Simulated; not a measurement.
The aluminium ion Al3+, configuration [Ne] (the NIST ground configuration).

All-electron calculation, non-relativistic Kohn-Sham, PBEsol, spin-unpolarised, spherical densities, point nucleus. Program: a radial shooting solver on a logarithmic mesh with Libxc functionals.

Energy parts (hartree):
part                      energy
total                 -239.79120
kinetic                239.39406
electron-nucleus      -560.48507
Hartree                 98.48748
exchange-correlation   -17.18767

Orbitals (lengths in bohr, moments of r in powers of bohr; r(90%) holds 90 % of the orbital's charge):
| orbital | occ. | eigenvalue (hartree) | r(90%) | <1/r> |
|---|---|---|---|---|
| 1s | 2 | -56.58887 | 0.216 | 12.56 |
| 2s | 2 | -5.21031 | 0.988 | 2.336 |
| 2p | 6 | -3.82075 | 1.01 | 2.220 |

The highest occupied level is 2p at -103.97 eV. For comparison, the ionisation energy in NIST's Atomic Spectra Database is 119.99 eV (measured). In exact Kohn-Sham theory the highest level is minus the ionisation energy, but local and semilocal functionals leave it too shallow, through self-interaction and a potential that decays too fast; potentials with the right tail come closer. Virial ratio -V/T = 2.00166. The density falls to 0.001 e/bohr^3 at r = 1.98 bohr.

The calculation behind this took 0.05 s on one thread (processor not recorded).
